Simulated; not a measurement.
Values are calculated unless marked as measured or tabulated.
Ho10+, 57 electrons, occupied as [Kr] 4d10 4f9 5s1.5 5f0.5 (fractional occupations, a model configuration).

Level of theory: non-relativistic Kohn-Sham, SOGGA, spin-polarised, spherical densities, point nucleus; open shells are filled with parallel spins first (spin-orbit coupling, left out, can overturn this in heavy ions); relativity is left out, which matters for an element this heavy (a radial shooting solver on a logarithmic mesh with Libxc functionals).

Energy parts (eV):
| part | energy |
|---|---|
| total | -327458.02 |
| kinetic | 327373.33 |
| electron-nucleus | -768671.45 |
| Hartree | 120617.75 |
| exchange-correlation | -6777.66 |

Orbitals (lengths in bohr, moments of r in powers of bohr; r(max) is where P^2 peaks):
orbital  occ.  eigenvalue (eV)   r(max)      <r^4>      <r^2>
1s up       1        -51959.99  0.01501  1.183e-06  0.0006849
1s down     1        -51959.94  0.01501  1.183e-06  0.0006849
2s up       1        -8498.965  0.08209  0.0001975    0.01083
2s down     1        -8498.801  0.08209  0.0001974    0.01083
2p up       3        -8115.092  0.06383  0.0001253   0.008040
2p down     3        -8114.984  0.06383  0.0001253   0.008039
3s up       1        -2021.931   0.2276   0.007202    0.06943
3s down     1        -2018.740   0.2275   0.007179    0.06932
3p up       3        -1848.522   0.2152   0.006535    0.06472
3p down     3        -1845.614   0.2151   0.006511    0.06460
3d up       5        -1524.941   0.1710   0.004624    0.05123
3d down     5        -1522.831   0.1709   0.004599    0.05110
4s up       1        -528.7453   0.5164     0.1718     0.3448
4s down     1        -523.4702   0.5165     0.1720     0.3451
4p up       3        -459.3827   0.5199     0.1929     0.3609
4p down     3        -454.1216   0.5200     0.1934     0.3612
4d up       5        -334.5987   0.5223     0.2548     0.4004
4d down     5        -329.3328   0.5225     0.2560     0.4012
4f up       7        -177.1455   0.4998     0.5782     0.5420
4f down     2        -171.7953   0.5012     0.5967     0.5487
5s up       1        -191.8818    1.132      3.484      1.588
5s down   0.5        -187.6993    1.136      3.570      1.606
5f up     0.5         -87.7998    1.747      21.85      3.876
5f down     0         -85.0312    1.776      22.76      3.963

The highest occupied level is 5f up at -87.800 eV. Summed over all electrons, <r^2> = 17.19 bohr^2, which gives a Langevin (diamagnetic) susceptibility term of -13.6 x 10^-6 cm^3/mol.

Time and hardware: the calculation behind this took 0.29 s (wall time) on one thread (processor not recorded).
